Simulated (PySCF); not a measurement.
Intended: I2, triplet, geometry from GFN2-xTB (a higher spin typed on purpose: for a closed-shell molecule this is an excited state) (core potentials on I), CASSCF(2,3)/def2-SVP in PySCF.

Here is a job for PySCF.
```python
from pyscf import gto, scf, mcscf
import numpy

mol = gto.Mole()
mol.atom = '''
    I    -0.00000000   -0.00000000   -1.58419704
    I     0.00000000    0.00000000    1.58419704
'''
mol.basis = 'def2-svp'
mol.ecp = {'I': 'def2-svp'}
mol.spin = 2
mol.verbose = 4
mol.build()

mf = scf.ROHF(mol)
mf.kernel()
mc = mcscf.CASSCF(mf, 2, 3)
mc.fix_spin_(ss=2.0)
mc.kernel()
occ = numpy.linalg.eigvalsh(mc.fcisolver.make_rdm1(mc.ci, mc.ncas, mc.nelecas))[::-1]
ss = mc.fcisolver.spin_square(mc.ci, mc.ncas, mc.nelecas)[0]
print('natural occupations', occ.round(4), ' <S^2>', round(ss, 4))
```

The log (banner, timings and long lists left out):

```
******** <class 'pyscf.scf.rohf.ROHF'> ********
method = ROHF
initial guess = minao
damping factor = 0
level_shift factor = 0
DIIS = <class 'pyscf.scf.diis.CDIIS'>
diis_start_cycle = 1
diis_space = 8
diis_damp = 0
SCF conv_tol = 1e-09
SCF conv_tol_grad = None
SCF max_cycles = 50
direct_scf = True
direct_scf_tol = 1e-13
num. doubly occ = 24  num. singly occ = 2
Set gradient conv threshold to 3.16228e-05
init E= -528.816655701274
  HOMO = -1.43142053541021  LUMO = -0.630719759593466  gap/eV = 21.78818
cycle= 1 E= -591.977280565188  delta_E= -63.2  |g|=  2.6  |ddm|= 7.35
  HOMO = 0.0253087219470043  LUMO = 0.52136636824221  gap/eV = 13.49842
cycle= 2 E= -593.157451968735  delta_E= -1.18  |g|= 0.836  |ddm|= 3.99
  HOMO = -0.203456923678309  LUMO = 0.378468495180565  gap/eV = 15.83500
cycle= 3 E= -593.259054695449  delta_E= -0.102  |g|= 0.045  |ddm|= 0.763
  HOMO = -0.201590622014304  LUMO = 0.384179663624458  gap/eV = 15.93962
cycle= 4 E= -593.259892695078  delta_E= -0.000838  |g|= 0.0139  |ddm|= 0.0772
  HOMO = -0.204470843957515  LUMO = 0.382998778252533  gap/eV = 15.98586
cycle= 5 E= -593.259973523676  delta_E= -8.08e-05  |g|= 0.00252  |ddm|= 0.0172
  HOMO = -0.204578732541681  LUMO = 0.382954995451216  gap/eV = 15.98761
cycle= 6 E= -593.259978592459  delta_E= -5.07e-06  |g|= 0.000344  |ddm|= 0.00631
  HOMO = -0.204550893236815  LUMO = 0.38299898933777  gap/eV = 15.98805
cycle= 7 E= -593.259978714674  delta_E= -1.22e-07  |g|= 4.5e-05  |ddm|= 0.000791
  HOMO = -0.204549884794583  LUMO = 0.382993677577504  gap/eV = 15.98787
cycle= 8 E= -593.259978716424  delta_E= -1.75e-09  |g|= 5.26e-06  |ddm|= 0.000102
  HOMO = -0.204548516294603  LUMO = 0.382994060539604  gap/eV = 15.98785
cycle= 9 E= -593.259978716442  delta_E= -1.82e-11  |g|= 6.51e-07  |ddm|= 9.85e-06
  HOMO = -0.204548604222027  LUMO = 0.382993967420655  gap/eV = 15.98785
Extra cycle  E= -593.259978716442  delta_E= -5.68e-13  |g|= 2.02e-07  |ddm|= 1.04e-06
converged SCF energy = -593.259978716442
Traceback (most recent call last):
  File "input.py", line 19, in <module>
  File "site-packages/pyscf/mcscf/mc1step.py", line 870, in kernel
  File "site-packages/pyscf/mcscf/casci.py", line 875, in check_sanity
  File "site-packages/pyscf/mcscf/casci.py", line 825, in ncore
AssertionError
```

Problem. Find the mistake and give the fix.

Solution. The numbers of orbitals and electrons are swapped; PySCF takes orbitals first. The run stops with an error: `AssertionError`. Mend: CASSCF(mf, 3, 2).
```diff
 mf.kernel()
-mc = mcscf.CASSCF(mf, 2, 3)
+mc = mcscf.CASSCF(mf, 3, 2)
 mc.fix_spin_(ss=2.0)
```
The mended run converges to -593.25998 Eh.
